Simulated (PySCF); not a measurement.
Al(Me)(OMe)(NH2) (C2H8AlNO), SMILES C[O][Al]([CH3])[NH2]. Heavy atoms are numbered as in [Al:1]([CH3:2])([O:6][CH3:7])[NH2:11]. Hydrogens are named by the atom that carries them.

Geometry optimised at PBE-D3(BJ)/def2-SVP. The values are those of a single conformer.

The numbers are results of ωB97X/def2-TZVP run with PySCF, not measurements.

ESP charges are fitted to the potential on shells at 1.4 to 2.0 van der Waals radii. Atomic charges (e), one atom of each kind:

| atom | meta-Löwdin | IAO | Löwdin | Mulliken | ESP fit |
|---|---|---|---|---|---|
| Al1 | 1.03 | 1.21 | 0.03 | 0.68 | 1.33 |
| C2 (CH3) | -0.65 | -0.80 | -0.48 | -0.60 | -1.06 |
| H on C2 | 0.13 | 0.15 | 0.14 | 0.13 | 0.22 |
| O6 | -0.64 | -0.68 | 0.06 | -0.39 | -0.59 |
| C7 (CH3) | -0.08 | -0.16 | -0.37 | -0.15 | -0.08 |
| H on C7 | 0.08 | 0.10 | 0.10 | 0.08 | 0.05 |
| N11 (NH2) | -0.76 | -0.90 | -0.28 | -0.68 | -1.38 |
| H on N11 | 0.23 | 0.26 | 0.16 | 0.23 | 0.43 |
